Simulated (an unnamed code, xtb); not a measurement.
One start relaxed at several levels (xtb for GFN2-xTB, else the unnamed code in def2-SVP; the unnamed code runs restricted): Si(Me)(OEt)2H, reference geometry (rough xTB geometry).

```xyz
22

Si     1.3587     0.2031    -0.0553
C      2.2906    -1.3019    -0.7239
O      0.5367    -0.0473     1.3293
C     -0.4344    -1.0097     1.6497
C     -0.9542    -0.7551     3.0575
O      0.4163     0.5923    -1.3238
C     -0.5434     1.6120    -1.4103
C     -1.5046     1.3133    -2.5522
H      2.1826     1.3011     0.4333
H      1.6265    -2.1435    -0.9053
H      3.0425    -1.6225    -0.0110
H      2.7941    -1.0758    -1.6570
H     -1.2593    -0.9616     0.9268
H      0.0103    -2.0106     1.5887
H     -0.1339    -0.8106     3.7676
H     -1.7045    -1.4971     3.3179
H     -1.3955     0.2360     3.1175
H     -1.0889     1.6967    -0.4632
H     -0.0294     2.5644    -1.5888
H     -2.0513     0.3946    -2.3536
H     -2.2118     2.1319    -2.6670
H     -0.9471     1.1903    -3.4769
```
Charge 0, spin multiplicity 1.

Bonds are judged by distance (1.2 times the sum of covalent radii, 1.32 for bridging hydrogen, 1.5 where pieces are held stiffly; atoms across a flat four-ring of two O, N, S or halogen bridges, and doubly bridged s-block atoms, are not joined).

```csv
level,first stationary point,lowering from it (kcal/mol),final structure,point group,C–C bonds (Å),C–O bonds (Å),C–Si bonds (Å),lowest mode (cm⁻¹),"rough cost (core-s, shared machine)"
GFN2-xTB,very flat minimum (lowest mode 12 cm⁻¹; its symmetry is not resolved),0.0,"same bonds, four-coordinate with largest angles of 116° and 115°",C1,1.522,1.403 to 1.404,1.892,12,-
PBE,very flat minimum (lowest mode 18 cm⁻¹; its symmetry is not resolved),0.0,"same bonds, tetrahedral",C1,1.520 to 1.521,1.424,1.873,18,900
B3LYP (VWN5),minimum,0.0,"same bonds, tetrahedral",C1,…,…,…,21,2000
```

Q: Estimate the withheld B3LYP (VWN5) entries.

A: 
- B3LYP (VWN5), C–C bonds (Å): 1.519
- B3LYP (VWN5), C–O bonds (Å): 1.417 to 1.418
- B3LYP (VWN5), C–Si bonds (Å): 1.869

GFN2-xTB: Another start of this set ends 2.31 kcal/mol lower at this level (tetrahedral; that end against this one: sorted bond angles differing by up to 12°; C–O–Si–O torsions 50/168° against 49/61°; C1).
